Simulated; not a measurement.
Two structures of CH6ClFSi, singlet, reached by relaxing down either side of one saddle point (PBE0-D4/def2-TZVP). Energies are electronic, without zero-point energy. Basis: def2-TZVPP and def2-QZVPP; cores frozen in the correlated methods. Extrapolation: Hartree–Fock as exp(−7.88 √X), correlation as X^−2.97. First:

Si1  (-2.084, 0.900, -0.271)
F2  (-1.604, -0.603, -0.466)
H3  (-2.575, 1.400, -1.569)
H4  (-3.104, 0.923, 0.796)
Cl5  (-0.497, 2.031, 0.312)
H6  (1.010, -1.346, -0.056)
C7  (1.973, -0.932, 0.239)
H8  (1.891, -0.504, 1.238)
H9  (2.262, -0.151, -0.464)
H10  (2.727, -1.719, 0.240)
(Å)

Second:

```csv
atom,x (Å),y (Å),z (Å)
Si1,-0.5134,0.7836,-0.1278
F2,-0.8983,-2.5697,-0.3691
H3,-0.8509,0.9509,-1.5595
H4,-1.5169,-0.1416,0.4845
Cl5,-0.7911,2.5941,0.8041
H6,-1.3172,-1.8591,0.0527
C7,1.2086,0.1595,0.1396
H8,1.4239,0.0609,1.2054
H9,1.9379,0.8430,-0.2997
H10,1.3174,-0.8217,-0.3301
```

**Question.** Which bonds change from the first to the second?

**Answer.** SiH₂ClF ([F][SiH2][Cl]) + CH₄ → CH₅ClSi ([CH3][SiH2][Cl]) + HF; bonds formed: Si1–C7, F2–H6; bonds broken: Si1–F2, H6–C7.

**Question.** Give the saddle point's structure and its height above each. (An estimate is asked for; the value comes from the calculation.)

**Answer.** By the calculation: 69.26 kcal/mol above the first and 37.46 kcal/mol above the second (CCSD(T) at an estimated basis limit (MP2 extrapolated from triple and quadruple zeta, plus CCSD(T) − MP2 in triple zeta)).
```tsv
atom	x (Å)	y (Å)	z (Å)
Si1	-0.8718	0.4898	-0.0909
F2	-1.1936	-1.3328	-0.5335
H3	-1.2519	0.8394	-1.4669
H4	-1.8004	0.3284	1.0369
Cl5	-0.0636	2.3713	0.4702
H6	-0.0169	-1.0667	-0.2214
C7	1.0168	-0.3804	0.1451
H8	1.1929	-0.1004	1.1809
H9	1.5707	0.2527	-0.5440
H10	1.4180	-1.4013	0.0237
```

The T1 diagnostic stays at or below 0.011.

Labels in which every atom is bracketed show which atoms are joined, not bond orders.

For scale, one of the runs: CCSD(T)/def2-TZVPP, 230 basis functions, launched by `dft run in.yaml --threads 3 --pin off --events-out ev --progress --plain --max-ram 6092MiB`. Hardware: 3 CPU threads of an Intel Xeon, shared host. Wall time 52 s; peak host memory 4.1 GiB.
